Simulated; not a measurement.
Correlation energies from several functionals, in hartree. Species: Ra77+ [Ne] 3s1; Ce4+ [Xe]; At2+ [Hg] 6p3. Method: non-relativistic Kohn-Sham, PBE, spin-polarised, spherical densities, point nucleus; computed with a radial shooting solver on a logarithmic mesh with Libxc functionals. Every spin shell is full or empty, so the densities are truly spherical. Functionals are evaluated on that one density, not self-consistently.

| functional | Ra77+ | Ce4+ | At2+ |
|---|---|---|---|
| PW92 | -1.5606 | -5.4023 | -8.7635 |
| Wigner | -0.57794 | -2.9147 | -4.4384 |
| Chachiyo | -1.5534 | -5.3361 | -8.6691 |
| PBE | -0.46814 | -3.0244 | -5.1650 |
| PBEsol | -0.56632 | -3.4160 | -5.7780 |
| P86 | -1.0443 | -3.4331 | -5.8032 |
| OP (B88) | -0.54445 | -2.7623 | -4.4407 |
| TPSS | -0.47041 | -3.0262 | -5.1606 |
| r2SCAN | -0.48342 | -3.0349 | -5.2107 |
| B95 | -0.84115 | -3.7475 | -6.4295 |
| Tao-Mo | -0.43258 | -2.9290 | -5.0513 |

Cost: 3 timed runs behind this took 0.15 to 0.44 s of wall time each, on one thread (processor not recorded).
